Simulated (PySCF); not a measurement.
Geometries of 2 isomers of C5H6BCl3Hf (singlet state), from PBE0-D3(BJ)/def2-SVP geometry optimisation, gas phase, def2 core potentials past Kr in PySCF. One conformer each, no zero-point energy, no frequencies.

Task: Which isomer lies lower at this level?
A.
```xyz
16
angstrom
Hf     0.107   -0.029   -1.419
B      0.003   -1.515    0.847
C      1.246   -0.638    0.839
C      1.144    0.763    0.812
C     -0.100    1.411    0.688
C     -1.302    0.665    0.636
C     -1.297   -0.733    0.663
H      0.044   -2.719    0.855
H      2.260   -1.049    0.852
H      2.045    1.384    0.814
H     -0.142    2.499    0.618
H     -2.236    1.220    0.503
H     -2.264   -1.231    0.541
Cl     2.298   -0.010   -2.261
Cl    -0.926    1.808   -2.467
Cl    -0.913   -1.863   -2.453
```
B.
```xyz
16
angstrom
Hf    -0.095    0.344   -1.464
C      0.310   -0.671    0.752
B      1.035   -2.028    0.763
C     -1.108   -0.449    0.675
C     -1.352    0.932    0.652
C     -0.094    1.605    0.730
C      0.914    0.631    0.802
H      2.240   -2.062    0.815
H      0.393   -3.049    0.734
H     -1.859   -1.236    0.615
H     -2.325    1.418    0.571
H      0.047    2.686    0.720
H      1.986    0.819    0.859
Cl     2.119    0.338   -2.251
Cl    -1.129    2.211   -2.450
Cl    -1.116   -1.524   -2.457
```

Result: A. That is Hf(boratabenzene)Cl3, `[Cl][Hf+]12345([Cl])([Cl])<-[bH-]6[cH]->1[cH]->2[cH]->3[cH]->4[cH]->56`, 10.8 kcal/mol below the other.

```json
{"SMILES": "[Cl][Hf+]12345([Cl])([Cl])<-[bH-]6[cH]->1[cH]->2[cH]->3[cH]->4[cH]->56", "atoms numbered as above": "–", "E (Eh)": "-1646.59590", "relative (kcal/mol)": "0.0", "relative (kJ/mol)": "0.0", "dipole (D)": "3.83"}
{"SMILES": "B[c-]12->[Hf+]345([Cl])([Cl])([Cl])<-[cH]([cH]->3[cH]->41)[cH]->52", "atoms numbered as above": "–", "E (Eh)": "-1646.57871", "relative (kcal/mol)": "10.8", "relative (kJ/mol)": "45.1", "dipole (D)": "3.87"}
```

Run times: of two timed runs behind this (PBE0-D3(BJ)/def2-SVP geometry optimisation; inputs of 16 atoms), the shorter took 7.1 min of wall time and the longer 7.8 min, on one thread of Arm Neoverse V1. The hosts were shared with other jobs.
